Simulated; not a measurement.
A set of 12 reactions (redistribution), with CCSD(T)/CBS values in kJ/mol:

```json
{"reaction": "`C[CH2][In]([F])[SH]` + `[CH3][Al]([F])[F]` → `[F][In]([F])[SH]` + `C[CH2][Al]([CH3])[F]`", "ΔE": "144.1"}
{"reaction": "`C[NH][GeH]([OH])[Cl]` + `[AlH2][SiH2]Cl` → `[OH][GeH]([Cl])[Cl]` + `CN[SiH2][AlH2]`", "ΔE": "7.4"}
{"reaction": "`[CH3][In]([OH])[OH]` + `CN(C)[Si]Br` → `[CH3][In]([OH])[Br]` + `CN(C)[Si]O`", "ΔE": "-95.7"}
{"reaction": "`[SiH3][CH2][SnH2][Cl]` + `B[SiH2]OC` → `[CH3][SnH2][Cl]` + `B[SiH2]OC[SiH3]`", "ΔE": "23.2"}
{"reaction": "`[CH3][In]([OH])[OH]` + `[OH][Sc]([F])[Cl]` → `[CH3][In]([OH])[Cl]` + `[OH][Sc]([OH])[F]`", "ΔE": "-39.9"}
{"reaction": "`[OH][Al]([Cl])[O][SiH3]` + `[CH3][AlH][SH]` → `[OH][Al]([SH])[O][SiH3]` + `[CH3][AlH][Cl]`", "ΔE": "-1.4"}
{"reaction": "`CCB(S)S` + `[F][Ge][Cl]` → `FB(S)S` + `C[CH2][Ge][Cl]`", "ΔE": "19.6"}
{"reaction": "`C[O][Al]([SH])[SH]` + `[CH3][Ge]([NH2])([OH])[Cl]` → `[NH2][Al]([SH])[SH]` + `C[O][Ge]([CH3])([OH])[Cl]`", "ΔE": "14.8"}
{"reaction": "`CC(=S)O[SiH2]O` + `S[S][GeH3]` → `O[SiH2]SS` + `CC(=S)[O][GeH3]`", "ΔE": "55.3"}
{"reaction": "`O[SiH2][SiH](F)S` + `O[SiH2][GeH3]` → `F[SiH](S)[GeH3]` + `O[SiH2][SiH2]O`", "ΔE": "-1.2"}
{"reaction": "`BN[SiH2]O` + `[OH][SnH2][Cl]` → `BN[SiH2]Cl` + `[OH][SnH2][OH]`", "ΔE": "68.6"}
{"reaction": "`C[SiH]([SiH3])[SbH2]` + `[AlH2][SiH2][GeH3]` → `[SiH3][SiH2][GeH3]` + `C[SiH]([AlH2])[SbH2]`", "ΔE": "-11.0"}
```

Isolated molecules relaxed with PBE0-D4/def2-TZVP; ΔE leaves out vibrations. CBS: MP2 limit from def2 TZ/QZ plus the TZ coupled-cluster correction, frozen cores. This one scheme is used for every species. Functionals use def2-TZVPP. B3LYP here is the variant with VWN-RPA as its local correlation; programs differ in this. def2 core potentials past Kr. For Br, Ge, In, Sb, Sc, Sn outer-core shells are correlated without core-valence functions, which leaves a few kJ/mol of doubt a bond. Scalar relativity is left out up to krypton. One conformer a species, not always the lowest.

Question: Give the mean, mean absolute and largest difference (level minus CCSD(T)/CBS, kJ/mol) for: r2SCAN-D4, B3LYP-D4, B2PLYP, PBE0, MP2/def2-TZVPP, SCS-MP2/def2-TZVPP, CCSD/def2-TZVPP, CCSD(T)/def2-TZVPP, HF/def2-QZVPP, MP2/def2-QZVPP, SCS-MP2/def2-QZVPP, HF/CBS(def2), MP2/CBS(def2), CCSD/CBS(def2). (Best estimate.)

Answer: Computed: 
| level | mean | mean absolute | largest |
| --- | --- | --- | --- |
| r2SCAN-D4 | -1.9 | 3.3 | -8.7 |
| B3LYP-D4 | -1.1 | 3.6 | -8.5 |
| B2PLYP | -0.5 | 2.7 | -6.1 |
| PBE0 | -2.3 | 3.2 | -10.0 |
| MP2/def2-TZVPP | 0.7 | 1.7 | 9.1 |
| SCS-MP2/def2-TZVPP | 0.4 | 1.6 | 5.4 |
| CCSD/def2-TZVPP | -0.3 | 3.0 | -9.6 |
| CCSD(T)/def2-TZVPP | -0.5 | 1.4 | -4.5 |
| HF/def2-QZVPP | -0.5 | 10.0 | -33.5 |
| MP2/def2-QZVPP | 1.0 | 1.7 | 8.3 |
| SCS-MP2/def2-QZVPP | 0.8 | 1.4 | 4.4 |
| HF/CBS(def2) | -0.4 | 10.0 | -33.6 |
| MP2/CBS(def2) | 1.1 | 2.1 | 7.8 |
| CCSD/CBS(def2) | 0.2 | 1.8 | -5.1 |

The largest T1 diagnostic in the set is 0.016, for `[OH][Sc]([OH])[F]` (customary mark 0.02).

CCSD(T)/CBS is a level of theory with its own doubt, and the functionals carry their triple-zeta basis error, so these figures describe this set and don't rank the functionals.

Wall times of runs on species here (3 to 14 atoms): PBE0-D4/def2-TZVPP single point (47 runs), 1 to 17 s each on 2 to 4 threads, plus one NVIDIA H100 GPU for 2 of the runs; B3LYP-D4/def2-TZVPP single point (47 runs), 1.4 to 24 s each on 2 to 4 threads, plus one NVIDIA H100 GPU for 2 of the runs; MP2/def2-QZVPP single point (45 runs), 3.5 to 69 s each on 2 to 4 threads, plus one NVIDIA H100 GPU for 6 of the runs; CCSD(T)/def2-QZVPP single point (2 runs), 9.5 to 23 s each on one NVIDIA H100 GPU, with 2 threads; CCSD(T)/def2-TZVPP single point (47 runs), 3.6 s to 14 min each on 2 to 4 threads, plus one NVIDIA H100 GPU for 7 of the runs; PBE0-D4/def2-TZVP vibrational analysis (37 runs), 33 s to 6.2 min each on 2 to 4 threads, plus one NVIDIA H100 GPU for one of the runs. They ran on various AMD EPYC, Arm Neoverse and Intel Xeon processors (where recorded). Some hosts and some GPUs were shared, and the program was a development build.
